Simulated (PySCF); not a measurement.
Isomers of C5H15NOSi2, mass 161.069 u with the commonest isotopes. Theory: PBE0/pcSseg-1 in PySCF (dipole) on a GFN2-xTB geometry, gas phase. One conformer each, none proved a minimum here; rigid rotors.

Task: Order these by rotational constant A, smallest first.
A. `[CH2:1]=[CH:2][C@@H:3]([CH3:4])[Si@:5]([CH3:6])([OH:7])[SiH2:8][NH2:9]` with C1–C2–C3–C4 -11°, C2–C3–Si5–C6 177°, C3–Si5–O7–H 172°, C3–Si5–Si8–N9 -6°, Si5–Si8–N9–H 46° and -176°
B. `[CH3:1][CH2:2][CH2:3][CH2:4][C:5](=[O:6])[Si@H:7]([NH2:8])[SiH3:9]` with C1–C2–C3–C4 178°, C2–C3–C4–C5 178°, C3–C4–C5–O6 -7°, C4–C5–Si7–N8 -165°, C5–Si7–N8–H -14° and -161°
C. `[CH3:1][NH:2][C:3](=[O:4])[C@@H:5]([SiH3:6])[CH2:7][SiH2:8][CH3:9]` with C1–N2–C3–O4 -2°, N2–C3–C5–Si6 -177°, C3–C5–C7–Si8 -60°, C5–C7–Si8–C9 50°

Result: A (1156 MHz), C (1181 MHz), B (2008 MHz).

Task: Order these by dipole moment, largest first.
A. `[CH3:1][CH2:2][CH2:3][CH2:4][C:5](=[O:6])[Si@H:7]([NH2:8])[SiH3:9]` with C1–C2–C3–C4 178°, C2–C3–C4–C5 178°, C3–C4–C5–O6 -7°, C4–C5–Si7–N8 -165°, C5–Si7–N8–H -14° and -161°
B. `[CH2:1]=[CH:2][C@@H:3]([CH3:4])[Si@:5]([CH3:6])([OH:7])[SiH2:8][NH2:9]` with C1–C2–C3–C4 -11°, C2–C3–Si5–C6 177°, C3–Si5–O7–H 172°, C3–Si5–Si8–N9 -6°, Si5–Si8–N9–H 46° and -176°
C. `[CH3:1][NH:2][C:3](=[O:4])[C@@H:5]([SiH3:6])[CH2:7][SiH2:8][CH3:9]` with C1–N2–C3–O4 -2°, N2–C3–C5–Si6 -177°, C3–C5–C7–Si8 -60°, C5–C7–Si8–C9 50°

Result: C (3.99 D), A (1.30 D), B (0.84 D).

Task: Order these by out-of-plane moment Σ m c² = (Ia + Ib − Ic)/2, largest first.
A. `[CH3:1][NH:2][C:3](=[O:4])[C@@H:5]([SiH3:6])[CH2:7][SiH2:8][CH3:9]` with C1–N2–C3–O4 -2°, N2–C3–C5–Si6 -177°, C3–C5–C7–Si8 -60°, C5–C7–Si8–C9 50°
B. `[CH2:1]=[CH:2][C@@H:3]([CH3:4])[Si@:5]([CH3:6])([OH:7])[SiH2:8][NH2:9]` with C1–C2–C3–C4 -11°, C2–C3–Si5–C6 177°, C3–Si5–O7–H 172°, C3–Si5–Si8–N9 -6°, Si5–Si8–N9–H 46° and -176°
C. `[CH3:1][CH2:2][CH2:3][CH2:4][C:5](=[O:6])[Si@H:7]([NH2:8])[SiH3:9]` with C1–C2–C3–C4 178°, C2–C3–C4–C5 178°, C3–C4–C5–O6 -7°, C4–C5–Si7–N8 -165°, C5–Si7–N8–H -14° and -161°

Result: B (135.89 u·Å²), A (97.91 u·Å²), C (43.75 u·Å²).

```csv
SMILES,point group,Ia (u·Å²),Ib (u·Å²),Ic (u·Å²),κ,μa (D),μb (D),μc (D)
CNC(=O)[C@@H]([SiH3])C[SiH2]C,C1,427.86,491.31,723.35,0.37,1.56,2.41,2.77
C=C[C@@H](C)[Si@](C)(O)[SiH2]N,C1,437.17,496.16,661.55,0.30,0.81,0.16,0.13
CCCCC(=O)[Si@H](N)[SiH3],C1,251.64,1130.29,1294.43,-0.93,0.28,1.13,0.59
```

Timing: 3 timed runs behind this (PBE0/pcSseg-1 NMR shielding; inputs of 24 atoms) needed 97 s to 2.1 min of wall time each, on one thread of Arm Neoverse N1. The hosts were shared with other jobs.
